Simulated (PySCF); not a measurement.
# Po⁺: ionisation energy

Po⁺ [Xe] 4f14 5d10 6s2 6p3 (4S) → Po²⁺ [Xe] 4f14 5d10 6s2 6p2 (3P), as a difference of total energies. Computed with PySCF 2.14 in ANO-RCC-VTZP (8s7p5d3f2g, 93 functions), with scalar relativity by spin-free X2C-1e. Correlated levels: valence and next inner shell: [Kr] 4d10 4f14 frozen. The calculations carry no spin-orbit coupling.

```
                                method  ionisation energy (eV)
                                   UHF                  17.506
    MP2 (valence and next inner shell)                  18.135
SCS-MP2 (valence and next inner shell)                  17.951
   CCSD (valence and next inner shell)                  18.017
CCSD(T) (valence and next inner shell)                  18.051
```

Problem. How much does correlation contribute at CCSD(T) (valence and next inner shell)?

Solution. 18.051 − (17.506) = 0.545 eV, measured against UHF.

Spin-orbit coupling is strong in these open shells (close to jj coupling). The scalar numbers leave it out and a first-order estimate fails, so it can dominate the gap to the real levels.

Errors of the correlated levels include the incompleteness of this basis and the frozen core.

For comparison: 19.3 ± 1.7 eV (semi-empirical (NIST evaluation); NIST Atomic Spectra Database, ionization energies).
